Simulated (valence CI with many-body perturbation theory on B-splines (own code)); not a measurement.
**Lr⁵²⁺: magnetic and hyperfine properties of the levels**

Calculated by valence CI with perturbative core correlation (CI+MBPT): five valence electrons over a frozen Dirac-Fock core [Kr] 4d10, a basis of 7 s, 7 p, 7 d, 7 f, 4 g, 2 h functions for each j, with the one-electron correlation potential Σ1, the two-electron term Σ2, the three-electron term Σ3, Breit, model QED; selected CI, second order for the rest, scaled by the run's own slope (own B-spline code, finite nucleus).

The last digits are not significant, and no measured levels were compared; by estimate large intervals hold to a few tenths of a per cent, small ones and those within an open d or f shell to about a per cent. Among the levels kept, up to 910 cm⁻¹ of a level comes from second order outside the variational space, and about a tenth of that is noise between levels of different J, which matters for small intervals. Only levels of the ground parity were solved; by the run's estimate the other parity begins above the list, which can be wrong where configurations are misplaced.

A/g_I is the dipole constant over the nuclear g factor μ/I (μ in nuclear magnetons, uniformly magnetised nucleus), B/Q the quadrupole constant per barn. Both hold the static response of the core; the bare values leave it out. Large factors of s and p1/2 electrons are usually good to 5 to 10 %; those of open d and f shells near neutrality can be off by tens of per cent, and small factors of p3/2, d and f electrons come from cancelling terms and can be off by a factor of two or in sign, in half-filled shells by more. B is blank for J = 1/2, where it vanishes, and for nearly pure S terms. Energies count from the lowest level.

Levels are named by their leading jj configuration (3d3/2^4 stands for four electrons in 3d with j = 3/2), which in mixed levels can hold well under half, so a name can repeat and another be missing. Letters in brackets count levels of one name in rising energy.

```
                       Level  E (cm⁻¹)       g  A/g_I (MHz)  A/g_I bare  B/Q (MHz/b)  B/Q bare
             (4f5/2^5) J=5/2         0   0.759        21000       20200       -21300    -19400
   (4f5/2^4 4f7/2) J=7/2 [a]    179340   0.976        14300       14400       -17700    -16200
   (4f5/2^4 4f7/2) J=5/2 [a]    192070   0.907        17000       17000       -12700    -11300
   (4f5/2^4 4f7/2) J=3/2 [a]    199900   0.834        20300       20100        -6340     -5590
       (4f5/2^4 4f7/2) J=1/2    217390  -0.046        47000       43000                       
      (4f5/2^4 4f7/2) J=15/2    224690   0.988        14900       15300         5150      4150
   (4f5/2^4 4f7/2) J=9/2 [a]    232160   1.001        14200       14600        -7790     -7230
  (4f5/2^4 4f7/2) J=11/2 [a]    245140   0.996        14600       15100        -1020     -1130
      (4f5/2^4 4f7/2) J=13/2    251000   0.988        14900       15300        -1270     -1470
   (4f5/2^4 4f7/2) J=7/2 [b]    265410   1.060        12600       13300         1330      1150
   (4f5/2^4 4f7/2) J=9/2 [b]    289260   1.067        12800       13600        14600     13100
   (4f5/2^4 4f7/2) J=5/2 [b]    307140   1.234         7830        9350         3370      2900
  (4f5/2^4 4f7/2) J=11/2 [b]    318360   1.093        12400       13400        27800     24900
   (4f5/2^4 4f7/2) J=3/2 [b]    328470   1.482         -590        1880        12000     10700
 (4f5/2^3 4f7/2^2) J=9/2 [a]    391230   1.033        12100       12500       -13900    -12700
 (4f5/2^3 4f7/2^2) J=5/2 [a]    400450   0.913        17100       17200       -14300    -12900
(4f5/2^3 4f7/2^2) J=15/2 [a]    409080   1.053        12900       13600        -3170     -3260
 (4f5/2^3 4f7/2^2) J=3/2 [a]    412650   0.764        21100       20300          334       209
(4f5/2^3 4f7/2^2) J=11/2 [a]    413570   1.042        12500       13100        -9700     -8880
 (4f5/2^3 4f7/2^2) J=7/2 [a]    413840   1.057        11200       11700          301       280
 (4f5/2^3 4f7/2^2) J=1/2 [a]    417180   0.192        44100       41800                       
   (4f5/2^4 4f7/2) J=7/2 [c]    420310   1.247         7750        9370        29000     26000
(4f5/2^3 4f7/2^2) J=13/2 [a]    420590   1.046        12900       13500        -7060     -6580
(4f5/2^3 4f7/2^2) J=17/2 [a]    425950   1.016        13700       14100        13300     11800
 (4f5/2^3 4f7/2^2) J=5/2 [b]    439460   1.153         8290        9140         1650      1560
 (4f5/2^3 4f7/2^2) J=7/2 [b]    443720   0.985        15400       15900        -2130     -1940
 (4f5/2^3 4f7/2^2) J=9/2 [b]    447970   1.079        11500       12200        11900     10600
(4f5/2^3 4f7/2^2) J=15/2 [b]    454380   1.002        14100       14500         2500      2220
    (4f5/2^3 4f7/2^2) J=19/2    456930   1.025        13600       14200        20500     18200
    (4f5/2^3 4f7/2^2) J=21/2    457940   1.027        13700       14300        27300     24300
 (4f5/2^3 4f7/2^2) J=9/2 [c]    458130   1.034        13300       13800         -897      -860
 (4f5/2^3 4f7/2^2) J=3/2 [b]    458350   1.576        -6930       -4620         8860      7920
(4f5/2^3 4f7/2^2) J=17/2 [b]    464000   0.996        14600       15000         -294      -254
(4f5/2^3 4f7/2^2) J=11/2 [b]    464470   1.012        14200       14700        -1590     -1520
(4f5/2^3 4f7/2^2) J=13/2 [b]    465760   1.000        14800       15300         -451      -431
(4f5/2^3 4f7/2^2) J=13/2 [c]    471100   1.012        13800       14200          775       688
(4f5/2^3 4f7/2^2) J=11/2 [c]    480230   1.118        10500       11300        24100     21600
 (4f5/2^3 4f7/2^2) J=9/2 [d]    480360   1.047        13300       14000         2010      1750
 (4f5/2^3 4f7/2^2) J=5/2 [c]    484020   0.846        19500       19300        10000      8970
(4f5/2^3 4f7/2^2) J=15/2 [c]    496040   1.064        12400       13100         8180      7030
```

The calculation behind this took 5.5 min on one thread of Intel Xeon at 2.3 GHz. The host was shared with other jobs.
